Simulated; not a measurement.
Two members of one family (Series AlX3), computed with an electronic-structure code in the gas phase. The two geometries come from different levels. Binding counts from free atoms in the multiplicity of their measured ground term, without zero-point energy. The structures are stationary points that may keep the symmetry of their start.

First: Al(CN)3 (singlet, charge 0, PBE-D4/def2-SVP geometry).

```xyz
7

Al    0.0005   -0.0008   -0.0009
C     0.6904    0.5570    1.6997
N     1.1089    0.9041    2.7424
C     1.0198   -1.1937   -1.1051
N     1.6441   -1.9261   -1.7790
C    -1.7078    0.6354   -0.5968
N    -2.7559    1.0241   -0.9602
```

```csv
level,HOMO (eV),LUMO (eV),gap (eV),binding per atom (eV)
PBE-D4/def2-SVP,-8.98,-4.56,4.42,5.62
revPBE-D4/def2-TZVP,-9.15,-4.60,4.55,5.39
r2SCAN-D4/def2-TZVP,-9.59,-4.57,5.02,5.24
B3LYP-D4/6-31G,-10.32,-4.13,6.19,4.85
PBE0-D4/def2-SVP,-10.56,-3.86,6.70,5.33
```

Second: Al(NCS)3 (singlet, charge 0, B3LYP-D4/def2-SVP geometry).

Cartesian coordinates in Å:
```
Al -0.004 0.005 0.000
N 1.562 0.366 -0.726
C 2.626 0.607 -1.231
S 4.023 0.923 -1.889
N -0.168 -0.054 1.753
C -0.265 -0.093 2.951
S -0.395 -0.145 4.521
N -1.403 -0.300 -1.028
C -2.361 -0.514 -1.721
S -3.616 -0.795 -2.630
```

Question: Estimate the same table for the second.

Answer: 
| level | HOMO (eV) | LUMO (eV) | gap (eV) | binding per atom (eV) |
| --- | --- | --- | --- | --- |
| PBE-D4/def2-SVP | -6.40 | -2.97 | 3.44 | 5.28 |
| revPBE-D4/def2-TZVP | -6.47 | -2.98 | 3.49 | 5.04 |
| r2SCAN-D4/def2-TZVP | -6.79 | -2.89 | 3.91 | 4.97 |
| B3LYP-D4/6-31G | -7.43 | -2.69 | 4.74 | 4.36 |
| PBE0-D4/def2-SVP | -7.57 | -2.31 | 5.27 | 5.00 |

Cost: 17 timed runs behind this (inputs of 7 to 10 atoms) took 0.75 to 33 s of wall time each (median 3 s), on 2 to 4 threads of AMD EPYC 7R13 or Arm Neoverse V1, plus one NVIDIA H100 GPU for 4 of the runs. For example: PBE-D4/def2-SVP single point (2 runs, 7 to 10 atoms), 0.75 to 2.9 s each on 2 to 4 threads; B3LYP-D4/def2-SVP relaxation (10 atoms), 15 s on 2 threads. The times give a sense of scale, and aren't a controlled comparison. The hosts and some GPUs were shared with other jobs. The program was a development build.
